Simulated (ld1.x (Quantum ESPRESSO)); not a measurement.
## Pseudopotential generation for U: TM, PW91, fully relativistic.

U (Z = 92), norm-conserving Troullier–Martins (Kleinman–Bylander form), made with ld1.x (Quantum ESPRESSO) 7.5 (PW91, fully relativistic). Core [Xe] 4f14 5d10 6s2, reference 5f3 6p6 6d1 7s2 7p0. Waves: 6p (bound): rc 2.55 bohr; 6d (bound): rc 2.90 bohr; 5f (bound): rc 1.70 bohr; 7s (bound): rc 3.62 bohr. Local part: the s channel. Core correction: a·sin(br)/r model core inside 1.70 bohr.

Open shells are filled in proportion to 2j + 1 (rel_dist='average').

All-electron outer shells of the reference configuration (PW91, scalar-relativistic, ld1.x):

| shell | level (eV) | outermost node (bohr) | outermost maximum (bohr) |
| --- | --- | --- | --- |
| 5d | -99.01 | 0.43 | 0.80 |
| 6s | -47.92 | 0.78 | 1.35 |
| 6p | -23.28 | 0.89 | 1.61 |
| 7s | -4.28 | 1.75 | 3.46 |
| 5f | -3.38 | 0.44 | 1.05 |
| 6d | -2.37 | 1.07 | 2.41 |
| 7p | -1.19 | 2.22 | 4.97 |

What the tests gave:

```json
{
  "Cutoffs needed": "90 Ry and 100 Ry (the cutoffs (Ry, on a coarse ladder) from which the occupation-weighted sum of valence levels, in a spherical-Bessel basis at the reference potential, stays within 10 and 1 mRy of its value at 400 Ry)",
  "Ghost test": "no extra level below or beside the all-electron valence levels (p1/2, p3/2, d3/2, d5/2, f5/2, f7/2, s tested) (spherical-Bessel basis up to 400 Ry, 20 bohr box)",
  "Largest excitation error": "-134 meV (all-electron minus pseudo) for 5f3 6p5 6d1 7s2 7p0, out of 7 test configurations"
}
```

Generation and tests took about 3.3 s on one core of a shared server CPU.
